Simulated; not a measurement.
Method: frozen-core CCSD(T)/cc-pVTZ // B3LYP-D3(BJ)/def2-TZVP. The geometry is that of the parent before the electron was removed.

Input:
```yaml
crystal:
  periodic: [false, false, false]
  atoms:
    - { symbol: Al, position_ang: [-0.000035, 0.000036, -0.000578] }
    - { symbol: H, position_ang: [1.579828, -0.026602, 0.001379] }
    - { symbol: H, position_ang: [-0.812825, -1.35498, -0.00001] }
    - { symbol: H, position_ang: [-0.766967, 1.381545, -0.000789] }
basis:
  gaussian: { orbitals: cc-pVTZ }
correlation:
  method: ccsd_t
total_charge: 1
magnetization:
  spin_polarized: true
  initial_magnetization: 1
```

Output:

```
WARN dft: RAYON_NUM_THREADS=2 ignored (pool sized by the plan → 2); use --threads N
Functional definition: HF
442 factors; integrals over basis functions are off by at most 1.3e-3 eV
mean field evaluation 1: about -6618.2501 eV, gradient 7.9e0 eV
mean field evaluation 2: about -6618.2558 eV, gradient 7.9e0 eV
mean field evaluation 4: about -6619.1598 eV, gradient 1.2e0 eV
mean field evaluation 8: about -6619.2039 eV, gradient 9.7e-2 eV
mean field evaluation 16: about -6619.2043 eV, gradient 1.6e-2 eV
mean field evaluation 32: about -6618.2502 eV, gradient 7.9e0 eV
mean field evaluation 64: about -6619.2084 eV, gradient 6.7e-3 eV
mean field evaluation 96: about -6619.2079 eV, gradient 5.2e-2 eV
mean field evaluation 128: about -6619.2077 eV, gradient 1.4e-2 eV
mean field evaluation 160: about -6619.2085 eV, gradient 2.2e-6 eV
mean field -6619.20875972 eV, -243.2514352590 hartree, gradient 1.5e-6 eV, S^2 0.842942; 8 other end points of the search recorded, 0 dependent functions left out
determinant -6619.20875972 eV, -243.2514352590 hartree, with singles and doubles -6621.75865503 eV, -243.3451421831 hartree
determinant -6619.20853636 eV, -243.2514270504 hartree, with singles and doubles -6621.75840412 eV, -243.3451329623 hartree
determinant -6619.20845038 eV, -243.2514238907 hartree, with singles and doubles -6621.75830667 eV, -243.3451293810 hartree
determinant -6619.20301737 eV, -243.2512242313 hartree, with singles and doubles -6621.73508652 eV, -243.3442760562 hartree
determinant -6619.20292351 eV, -243.2512207823 hartree, with singles and doubles -6621.73500291 eV, -243.3442729836 hartree
determinant -6619.20268202 eV, -243.2512119074 hartree, with singles and doubles -6621.73479027 eV, -243.3442651693 hartree
determinant -6619.20875972 eV, -243.2514352590 hartree, with singles and doubles -6621.67163335 eV, -243.3419441953 hartree
determinant -6619.20853636 eV, -243.2514270504 hartree, with singles and doubles -6621.67141171 eV, -243.3419360502 hartree
determinant -6619.20845038 eV, -243.2514238907 hartree, with singles and doubles -6621.67132742 eV, -243.3419329527 hartree
determinant -6619.20301737 eV, -243.2512242313 hartree, with singles and doubles -6621.65978863 eV, -243.3415089099 hartree
determinant -6619.20292351 eV, -243.2512207823 hartree, with singles and doubles -6621.65970330 eV, -243.3415057743 hartree
determinant -6619.20268202 eV, -243.2512119074 hartree, with singles and doubles -6621.65948222 eV, -243.3414976495 hartree
5 core orbitals not correlated
reference -6619.20875972 eV, -243.2514352590 hartree; 3, 2 occupied and 68, 69 virtual orbitals, 442 factors
second order -1.79304631 eV of doubles, -0.00000000 eV of singles
cycle   1  -2.46287429 eV  change   -6.7e-7 eV  update   2.5e-6
perturbative correction -0.04331146 eV, -0.0015916668 hartree
Total energy: -6621.71494548 eV, -243.3435358868 hartree
```

Cost: about 9 core-seconds (a rough figure).
